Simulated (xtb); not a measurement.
nitrogen atom (N), quartet.

Here is a job for xtb.
```
$ xtb mol.xyz --gfn 2 --uhf 3 --opt --json

# file mol.xyz
1

N      0.00000000     0.00000000     0.00000000
```

What does this run give for the dipole moment, total energy at the end of the optimisation?


```json
{
 "dipole_moment": "0.00 D",
 "total_energy_at_the_end_of_the_optimisation": "-2.6058 Eh"
}
```
